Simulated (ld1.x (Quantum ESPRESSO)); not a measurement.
**An odd input for ld1.x (Quantum ESPRESSO) 7.5 (Po (Z = 84))**

Command:

```bash
ld1.x < Po.in > Po.out
```

Input:

```
&input
   title='Po', zed=84., rel=1, dft='PBE', iswitch=3,
   config='[Xe] 4f14 5d10 6s2 6p2',
   nld=3, rlderiv=1.95, eminld=-6.0, emaxld=5.0, deld=0.02
 /
 &inputp
   pseudotype=2, zval=4.0, tm=.false., rho0=0.005, lloc=0,
   nlcc=.true., rcore=1.10,
   file_pseudopw='Po.UPF', file_wfcaegen='ae.wfc', file_wfcncgen='nc.wfc', file_beta='beta', file_chi='chi'
 /
3
6P  2  1   2.00   0.00  1.80  1.80  0.0
5D  3  2  10.00   0.00  1.55  1.55  0.0
6S  1  0   2.00   0.00  1.60  1.60  0.0
 &test
   configts(1)='5d10 6s2 6p2'
 /
```

Output:

```
Program LD1 v.7.5

 %%%%%%%%%%%%%%%%%%%%%%%%%%%%%%%%%%%%%%%%%%%%%%%%%%%%%%%%%%%%%%%%%%%%%%%%%%%%%%
     Error in routine ld1_readin (1):
     supplied (  4.00) and calculated ( 16.00) valence charge do not match
 %%%%%%%%%%%%%%%%%%%%%%%%%%%%%%%%%%%%%%%%%%%%%%%%%%%%%%%%%%%%%%%%%%%%%%%%%%%%%%

     stopping ...
```

This input was made by a single change from one that runs to its end. What was changed?

The change: valence charge typed as zval=4.0. The program refuses the input: "ld1_readin: supplied (  4.00) and calculated ( 16.00) valence charge do not match".
